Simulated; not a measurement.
Computed with an electronic-structure code on PBE0-D4/def2-TZVP structures; ΔE is electronic, products minus reactants. CBS: MP2 limit from def2 TZ/QZ plus the TZ coupled-cluster correction, frozen cores. This one scheme is used for every species. Functionals use def2-TZVPP. B3LYP here is the variant with VWN-RPA as its local correlation; programs differ in this. Elements past krypton have def2 core potentials. For Sn outer-core shells are correlated without core-valence functions, which leaves a few kJ/mol of doubt a bond. Each species was taken in one conformer, which may not be the lowest.

Reaction (ligand exchange at the Sn–O bond): `O[SiH](F)[O][SnH3]` + `O=CO` → `O=C[O][SnH3]` + `O[SiH](O)F`

```tsv
level	ΔE (kJ/mol)	difference from CCSD(T)/CBS
revPBE-D4	-7.6	-3.4
r2SCAN-D4	-6.5	-2.3
PBE0-D4	-4.0	0.2
B3LYP-D4	-1.8	2.4
BHLYP-D4	2.2	6.4
CAM-B3LYP-D4	-0.9	3.3
ωB97X-V	-2.6	1.6
B2PLYP	-3.8	0.4
B3LYP	-3.1	1.1
r2SCANh	-6.0	-1.8
r2SCAN0	-4.7	-0.5
LC-ωPBE	-3.0	1.2
HF/def2-SVP	10.3	14.5
HF/def2-TZVPP	6.1	10.3
HF/def2-QZVPP	6.6	10.8
MP2/CBS(def2)	-5.3	-1.1
CCSD(T)/CBS	-4.2	0
```

Largest T1 diagnostic among the species: 0.017.

From BLYP to BHLYP (50 % exact exchange), in def2-TZVPP and without D4, ΔE moves by +4.5 kJ/mol. In def2-TZVPP, CCSD(T) changes the Hartree–Fock value by −9.2 kJ/mol (the triples alone add −2.5 kJ/mol) and MP2 changes it by −10.3 kJ/mol.

CCSD(T)/CBS has its own doubt, a few kJ/mol and more with outer-core shells, so smaller differences from it don't rank the levels.

Wall-clock times of runs on species here (5 to 10 atoms): revPBE-D4/def2-TZVPP single point (4 runs), 1.1 to 2.7 s each on 2 to 4 threads; CCSD(T)/def2-QZVPP single point (2 runs), 5.5 s to 8 min each on 2 threads, plus one NVIDIA H100 GPU for one of the runs. They ran on various AMD EPYC, Arm Neoverse and Intel Xeon processors (where recorded). Some hosts and some GPUs were shared, and the program was a development build.
